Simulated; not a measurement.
Fm+, 99 electrons, occupied as [Rn] 5f11 6d1 7p1 (not the ground configuration).

All-electron calculation, scalar-relativistic Kohn-Sham, PBE, spin-unpolarised, spherical densities, finite nucleus; Fermi nuclear charge, rms radius 5.89 fm (estimated from 0.836 A^(1/3) + 0.57 fm). Program: a radial shooting solver on a logarithmic mesh with Libxc functionals.

Energy parts (Ry):
| part | energy |
|---|---|
| total | -69384.0797 |
| kinetic | 84772.3941 |
| electron-nucleus | -178484.9831 |
| Hartree | 25428.1790 |
| exchange-correlation | -1099.6697 |

Orbitals (lengths in bohr, moments of r in powers of bohr):
orbital,occ.,eigenvalue (Ry),<r^4>,<r>
1s,2,-10478.95,1.239e-07,0.01200
2s,2,-2025.786,0.00001623,0.05032
2p,6,-1628.745,0.00001624,0.04811
3s,2,-525.4917,0.0005708,0.1301
3p,6,-417.3334,0.0007308,0.1364
3d,10,-335.2313,0.0005718,0.1247
4s,2,-140.8313,0.01106,0.2794
4p,6,-105.6202,0.01609,0.3047
4d,10,-74.33750,0.01976,0.3149
4f,14,-42.70277,0.02006,0.3046
5s,2,-33.08849,0.1796,0.5667
5p,6,-21.79235,0.3052,0.6428
5d,10,-11.07352,0.5848,0.7417
5f,11,-1.33418,4.215,1.072
6s,2,-5.32582,4.268,1.241
6p,6,-2.68983,11.62,1.569
6d,1,-0.65150,131.3,2.679
7p,1,-0.47367,835.6,4.601

The highest occupied level is 7p at -6.445 eV. The density falls to 0.001 e/bohr^3 at r = 4.89 bohr. The electron density at the nucleus is 1.368e+07 e/bohr^3 (large components only).

The calculation behind this needed 0.19 s of wall time on one thread (processor not recorded).
